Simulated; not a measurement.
The numbers below are computed, except where a source is named.
Species: Ra+. Configuration: [Rn] 7s1 (the NIST ground configuration). Code: a radial shooting solver on a logarithmic mesh with Libxc functionals. Model: Dirac Kohn-Sham, HCTH/407, spin-unpolarised, spherical densities, finite nucleus; Fermi nuclear charge, rms radius 5.7211 fm.

Radial electron density D(r) = 4 pi r^2 rho(r):

r (bohr)  D(r) (e/bohr)
0.001266          24.85
0.001757          37.75
0.002419          54.93
0.003332          76.45
0.004588          100.2
0.006319          121.3
0.008701          132.8
0.01208           129.9
0.01663           119.5
0.02291           121.1
0.03155           146.2
0.04344           168.3
0.05983           152.3
0.08239           135.5
0.1144            159.1
0.1575            139.9
0.2169            96.95
0.2987            113.0
0.4114            85.31
0.5665            41.50
0.7864            31.32
1.083             17.59
1.491             8.943
2.054             5.059
2.828             1.791
3.895            0.5297
5.407            0.1842
7.446           0.03734
10.25          0.001525

D(r) has 4 maxima, at r = 0.00958, 0.0449, 0.125, 0.313 bohr, and minima at 0.0192, 0.0792, 0.224 bohr, inside which lie 2.05, 10.94, 30.18 electrons.

Timing: the run behind this needed 0.2 s of wall time on one thread (processor not recorded).
